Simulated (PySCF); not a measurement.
## A series of derivatives of COC(C)[SiH2]Cl

Parent skeleton `[CH3:1][O:2][CH:3]([CH3:4])[SiH2:5][Cl:6]`; one hydrogen on atom 5 is replaced by X. Hydrogens on one atom are averaged.

- PBE0/pcSseg-1 with gauge-including orbitals
- GFN2-xTB structure
- run in PySCF 2.14.0 with density-fitted response routines
- non-relativistic Hamiltonian, a single conformation, rapidly exchanging positions averaged, in vacuum

Chemical shifts δ = σref − σ; ¹³C, ²⁹Si, ¹H vs TMS; ¹⁷O vs H2O; HCl for ³⁵Cl, all at this level.

Question: Give δ (ppm) for X = isopropenyl, Cl, COCH3, iPr, C2H5, cPr, OCOCH3, CCl3, nPr.

Answer: 
| X | SMILES | C1 | O2 | C3 | C4 | Si5 | Cl6 | H(C1) | H(C3) | H(C4) |
| --- | --- | --- | --- | --- | --- | --- | --- | --- | --- | --- |
| isopropenyl | C=C(C)[Si@@H](Cl)[C@H](C)OC | 59.8 | 23.4 | 77.5 | 14.0 | -9.3 | -32.5 | 3.57 | 3.27 | 1.31 |
| Cl | CO[C@@H](C)[SiH](Cl)Cl | 60.1 | 24.2 | 79.5 | 14.3 | 8.5 | 34.3 | 3.55 | 3.18 | 1.33 |
| COCH3 | CO[C@@H](C)[Si@H](Cl)C(C)=O | 59.9 | 26.8 | 77.1 | 13.6 | -26.3 | -33.4 | 3.59 | 3.27 | 1.18 |
| iPr | CO[C@@H](C)[Si@H](Cl)C(C)C | 59.1 | 23.6 | 75.2 | 14.9 | 7.9 | -41.2 | 3.52 | 3.31 | 1.40 |
| C2H5 | CC[Si@@H](Cl)[C@@H](C)OC | 59.8 | 26.3 | 76.3 | 13.3 | 1.5 | -30.2 | 3.52 | 3.28 | 1.38 |
| cPr | CO[C@@H](C)[Si@@H](Cl)C1CC1 | 59.9 | 22.7 | 75.3 | 13.6 | 1.9 | -64.3 | 3.56 | 3.21 | 1.39 |
| OCOCH3 | CO[C@@H](C)[Si@H](Cl)OC(C)=O | 59.8 | 21.6 | 77.4 | 14.7 | -3.9 | 4.1 | 3.54 | 3.10 | 1.51 |
| CCl3 | CO[C@@H](C)[Si@@H](Cl)C(Cl)(Cl)Cl | 59.8 | 21.0 | 77.2 | 16.1 | -2.8 | -23.4 | 3.58 | 3.34 | 1.45 |
| nPr | CCC[Si@@H](Cl)[C@@H](C)OC | 60.1 | 23.1 | 73.9 | 13.6 | -1.8 | -49.1 | 3.53 | 3.24 | 1.31 |

Question: Which position responds most, and to which substituents?

Answer: Cl6: from -64.3 ppm with cPr to 34.3 ppm with Cl.

Experimental scales use liquid or dissolved standards, which lie at an offset from isolated H2O (liquid H2O: subtract about 36 ppm).

Cost: 9 timed runs behind this (PBE0/pcSseg-1 NMR shielding; inputs of 15 to 24 atoms) took 42 to 94 s of wall time each (median 60 s), on one thread of Arm Neoverse V1 or Arm Neoverse V2. The hosts were shared with other jobs, which can slow a run.
